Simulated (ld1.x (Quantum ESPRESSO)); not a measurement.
iron: excitation energies, all-electron against ultrasoft

| Quantity | Value |
| --- | --- |
| Element | iron |
| Generator | ld1.x (Quantum ESPRESSO) 7.5 |
| Type | ultrasoft |
| Functional | PBE |
| Relativity | scalar-relativistic |
| Frozen core | [Ne] |
| Valence charge | 16 |
| Reference configuration | 3s2 3p6 3d6 4s1.5 4p0 (charge +0.5) |
| Partial waves | 3s (bound): rcut 1.10, rcutus 1.25 bohr; 4s (bound): rcut 1.10, rcutus 1.25 bohr; 3p (bound): rcut 1.20, rcutus 1.30 bohr; 4p (bound, empty): rcut 1.20, rcutus 1.30 bohr; 3d (bound): rcut 0.85, rcutus 1.15 bohr; 3d channel at -0.25 Ry: rcut 0.85, rcutus 1.15 bohr |
| Local potential | all-electron potential smoothed inside 1.15 bohr (lloc = -1) |
| Core correction | none |
| Augmentation charge | PSQ, radius 0.65 bohr |

Energies are relative to the spin-unpolarised reference configuration 3s2 3p6 3d6 4s1.5 4p0; without spin polarisation the order of configurations can differ from experiment. Not all tests gave a result: test run stopped at test 6 of 7 (negative rho), 2 before it not solved. Left out of the table: 3s2 3p6 3d6 4s0 4p0 (pseudo-atom not self-consistent, printed error -1.5 meV); 3s2 3p6 3d7 4s0 4p0 (pseudo-atom not self-consistent, printed error +16 meV).

Its overlap operator is not positive definite in a basis up to 400 Ry (lowest eigenvalue p -3.39), so the file is unfit for use: the generalised eigenproblem breaks down once the basis is large enough, and its test numbers describe a broken file.

| valence configuration | charge | ΔE all-electron (eV) | error AE − PS (meV) |
| --- | --- | --- | --- |
| 3s2 3p6 3d6 4s2 4p0 | 0 | -3.484 | +0.4 |
| 3s2 3p6 3d6 4s1 4p0 | +1 | 5.245 | -0.4 |
| 3s2 3p6 3d6 4s1 4p1 | 0 | 0.621 | -0.1 |

ld1.x printed “convergence not achieved” for 2 of the counted tests; their residual had stalled under 1e-8, short of the target of 1e-14.

The ghost test of this file was not conclusive.

The run behind this took 4.3 s of wall time on one thread (processor not recorded).
